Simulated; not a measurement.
A set of 12 reactions (redistribution), with CCSD(T)/CBS values in kJ/mol:

| reaction | ΔE |
| --- | --- |
| `C[Si](C)(C)N` + `OBCF` → `C[Si](C)(N)F` + `CCBO` | -217.0 |
| `[SeH][SiH]1BC1` + `OC(F)[SiH3]` → `[SiH3][SiH]1BC1` + `OC(F)[SeH]` | 75.2 |
| `[F][Al]([F])[SH]` + `BN[CH]1[CH2][AlH]1` → `B[NH][Al]([F])[SH]` + `F[CH]1[CH2][AlH]1` | 165.0 |
| `C=C[SiH2][Si](O)(O)F` + `CO[SiH2][GeH3]` → `CO[SiH2][Si](O)(O)F` + `C=C[SiH2][GeH3]` | -1.7 |
| `BC(F)[SiH2][SiH3]` + `BC(=C)C` → `BC(=C)[SiH2][SiH3]` + `BC(C)F` | -5.3 |
| `C[SiH2][SiH](O)Cl` + `NB(F)S` → `N[SiH](O)Cl` + `C[SiH2]B(F)S` | 49.4 |
| `NB(O[SiH3])O[SiH3]` + `CB(C)Cl` → `CB(N)O[SiH3]` + `CB(Cl)O[SiH3]` | -21.5 |
| `C[O][AlH][BH]S` + `BCCCl` → `BCBS` + `C[O][AlH][CH2]Cl` | -77.2 |
| `C=N[SiH2]F` + `F[SiH](F)O[SiH2]S` → `C=N[SiH2]S` + `F[SiH2]O[SiH](F)F` | -3.0 |
| `CCB(O)CC` + `N[Si](O)(O)F` → `CCB(O)O` + `CC[Si](N)(O)F` | -21.4 |
| `FC1O[SiH2]1` + `[SiH3]S[CH2][GeH3]` → `F[C@H]1O[Si@H]1[GeH3]` + `CS[SiH3]` | -35.3 |
| `[NH2][Zn][AlH][F]` + `C[SiH2]Br` → `[NH2][Zn][Br]` + `C[SiH2][AlH][F]` | -13.5 |

Computed with an electronic-structure code on PBE0-D4/def2-TZVP structures; ΔE is electronic, products minus reactants. CCSD(T)/CBS adds triple-zeta CCSD(T) − MP2 to the extrapolated MP2 energy (def2 sets, frozen cores). This one scheme is used for every species. Functionals use def2-TZVPP. B3LYP here is the variant with VWN-RPA as its local correlation; programs differ in this. For Br, Ge, Se outer-core shells are correlated without core-valence functions, which leaves a few kJ/mol of doubt a bond. Scalar relativity is left out up to krypton. Each species was taken in one conformer, which may not be the lowest. Close contacts that the SMILES don't draw, and that count in the energies: H···Al 1.95 Å in `BN[CH]1[CH2][AlH]1`; H···Al 2.02 Å in `B[NH][Al]([F])[SH]`; Cl···Al 2.55 Å in `C[O][AlH][CH2]Cl`.

Task: Give the mean, mean absolute and largest difference (level minus CCSD(T)/CBS, kJ/mol) for: PBE-D4, PBE0-D4, ωB97X-V, PBE, r2SCAN, B3LYP, HF/def2-TZVPP, MP2/def2-TZVPP, SCS-MP2/def2-TZVPP, CCSD(T)/def2-TZVPP, MP2/def2-QZVPP, SCS-MP2/def2-QZVPP, HF/CBS(def2), MP2/CBS(def2). (Best estimate.)

Result: the program gave:
| level | mean | mean absolute | largest |
| --- | --- | --- | --- |
| PBE-D4 | 0.4 | 8.7 | 16.9 |
| PBE0-D4 | 0.0 | 6.3 | -11.3 |
| ωB97X-V | -0.3 | 3.9 | -11.4 |
| PBE | -0.4 | 8.9 | 15.9 |
| r2SCAN | -1.3 | 6.0 | -10.9 |
| B3LYP | -0.4 | 5.1 | -13.7 |
| HF/def2-TZVPP | -2.0 | 7.1 | -20.4 |
| MP2/def2-TZVPP | 0.7 | 3.6 | 9.3 |
| SCS-MP2/def2-TZVPP | 0.5 | 2.5 | 6.9 |
| CCSD(T)/def2-TZVPP | -0.2 | 1.2 | -4.6 |
| MP2/def2-QZVPP | 0.7 | 4.1 | 10.3 |
| SCS-MP2/def2-QZVPP | 0.6 | 3.0 | 6.7 |
| HF/CBS(def2) | -2.1 | 7.2 | -20.5 |
| MP2/CBS(def2) | 0.9 | 4.2 | 9.9 |

The largest T1 diagnostic in the set is 0.016, for `[NH2][Zn][AlH][F]` (customary mark 0.02).

CCSD(T)/CBS is a level of theory with its own doubt, and the functionals carry their triple-zeta basis error, so these figures describe this set and don't rank the functionals.

Wall times of runs on species here (5 to 17 atoms): PBE-D4/def2-TZVPP single point (48 runs), 0.9 to 15 s each on 2 to 8 threads, plus one NVIDIA H100 GPU for 4 of the runs; PBE0-D4/def2-TZVPP single point (48 runs), 1.1 to 18 s each on 2 to 8 threads, plus one NVIDIA H100 GPU for 4 of the runs; CCSD(T)/def2-QZVPP single point, 14 s on one NVIDIA H100 GPU, with 2 threads; MP2/def2-QZVPP single point (45 runs), 3.3 to 69 s each on 2 to 8 threads, plus one NVIDIA H100 GPU for 4 of the runs; CCSD(T)/def2-TZVPP single point (46 runs), 5.5 s to 17 min each on 2 to 8 threads, plus one NVIDIA H100 GPU for 5 of the runs; PBE0-D4/def2-TZVP vibrational analysis (36 runs), 26 s to 5.5 min each on 2 to 8 threads. They ran on various AMD EPYC, Arm Neoverse and Intel Xeon processors (where recorded). Some hosts and some GPUs were shared, so the times are rough. The program was a development build.
